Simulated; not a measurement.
Cost and result up the ladder for Si₄C₅ (9 atoms). Total charge 0; singlet. Geometry: PBE0-D4/def2-SVP.

```xyz
9

Si   -3.517    0.091    0.780
Si    3.390    0.166   -1.298
Si    1.890   -0.408    0.346
Si   -1.352   -0.746    1.950
C     0.166   -0.429    0.875
C     1.595    0.470   -1.444
C    -0.561    0.168   -0.193
C     0.337    0.512   -1.183
C    -1.948    0.177    0.168
```

The program on 4 threads of Intel Xeon Platinum 8488C on a shared host. Times are rough, and most runs start from the orbitals of an earlier one. No level here is sound enough to serve as a yardstick. Binding counts from free atoms at the same level (Si triplet, C triplet; other spins of the atoms weren't run), without zero-point energy or a counterpoise term.

HSE06 is defined as in plane-wave codes, on full-range PBE exchange. Correlated methods freeze 25 core orbitals. The rows differ in basis, and correlated rows in double-zeta sets carry the largest basis error. Another isomer (singlet) lies 0.33 eV lower at PBE0-D4/def2-TZVP; other spin states weren't run for this one.

Run but left out: HF/def2-TZVP (restricted singlet, unstable in another Hartree–Fock run and untested here).

Correlated methods converge slowly with the basis, most of all in double-zeta sets.

```json
{"level": "PBE-D4/def2-TZVP (with forces)", "functions": "303", "wall time": "4.9 s", "binding energy per atom (eV)": "5.08", "remarks": "restricted SCF unstable in HF"}
{"level": "r2SCAN-D4/def2-TZVP", "functions": "303", "wall time": "7.5 s", "binding energy per atom (eV)": "4.81", "remarks": "restricted SCF unstable in HF"}
{"level": "PBE0-D4/def2-TZVP", "functions": "303", "wall time": "8.5 s", "binding energy per atom (eV)": "4.86", "remarks": "restricted SCF unstable in HF"}
{"level": "HSE06-D4/def2-TZVP", "functions": "303", "wall time": "9 s", "binding energy per atom (eV)": "4.87", "remarks": "restricted SCF unstable in HF"}
{"level": "CCSD(T)/def2-SVP", "functions": "142", "wall time": "16 s", "binding energy per atom (eV)": "4.39", "remarks": "large T1 (0.024), restricted SCF unstable"}
```
